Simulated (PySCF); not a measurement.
Isomers of C5H9NO, one conformer each. Computed with core-valence-separated Tamm–Dancoff BHandHLYP/aug-pcX-1 (pcseg-1 on H) in PySCF, non-relativistic, gas phase, PBE0-D3(BJ)/def2-SVP geometry. No empirical shift is added; at this level the pattern usually sits a few eV under experiment.

P. `CN(C)/C=C/C=O`
Q. `CC(=O)NC1CC1`
R. `C/N=C/C1COC1`
S. `CC(C)=CC(N)=O`

Main lines, eV (oscillator strength):
1. C K: 283.1 (0.018), 283.3 (0.060), 283.4 (0.085), 285.3 (0.016), 285.4 (0.039); N K: 399.7 (0.025), 402.4 (0.026), 403.0 (0.005); O K: 528.5 (0.043)
2. C K: 282.5 (0.070), 282.8 (0.038), 284.8 (0.077), 285.5 (0.018), 285.5 (0.009); N K: 399.5 (0.019), 399.9 (0.012), 400.9 (0.033), 402.2 (0.004), 402.9 (0.005); O K: 529.2 (0.037)
3. C K: 284.9 (0.084), 285.4 (0.010), 285.7 (0.014), 285.7 (0.023), 286.0 (0.044); N K: 400.2 (0.024), 400.3 (0.024), 402.2 (0.006), 402.8 (0.008); O K: 529.5 (0.043)
4. C K: 283.0 (0.066), 286.1 (0.013), 286.2 (0.021), 286.5 (0.083), 286.8 (0.032); N K: 396.2 (0.061), 401.6 (0.007); O K: 532.9 (0.010), 533.2 (0.026), 533.9 (0.005), 534.7 (0.012), 534.9 (0.015)
Listed: the first five lines at most of each edge with a tenth or more of its strongest line's intensity; roots within 0.03 eV on the same or equivalent atoms are summed. Only the lowest roots were sought, and the top ones are left out.

Which spectrum belongs to which isomer?

1 = P, 2 = S, 3 = Q, 4 = R.
- P: first C line listed at 283.1 eV, hole on the alkene CH carbon; first N line listed at 399.7 eV, hole on the enamine nitrogen; first O line listed at 528.5 eV, hole on the aldehyde oxygen (1s→π*).
- Q: first C line listed at 284.9 eV, hole on the amide carbonyl carbon (1s→π*); first N line listed at 400.2 eV, hole on the amide nitrogen; first O line listed at 529.5 eV, hole on the amide oxygen (1s→π*).
- R: first C line listed at 283.0 eV, hole on the imine carbon (1s→π*); first N line listed at 396.2 eV, hole on the imine nitrogen; first O line listed at 532.9 eV, hole on the cyclic ether oxygen.
- S: first C line listed at 282.5 eV, hole on the fully substituted alkene carbon (1s→π*); first N line listed at 399.5 eV, hole on the amide nitrogen; first O line listed at 529.2 eV, hole on the amide oxygen (1s→π*).

What are the ground-state energies of the isomers at BHandHLYP/aug-pcX-1 (pcseg-1 on H), relative to the lowest?

P 110.7, Q 74.7, R 209.4, S 0.0 kJ/mol (electronic energies on these geometries, no dispersion or zero-point terms).

Cost: 4 timed runs behind this (inputs of 16 atoms) needed 28 to 94 s of wall time each, on one thread of Arm Neoverse V2 (where recorded). Some hosts were shared, so the times are rough.
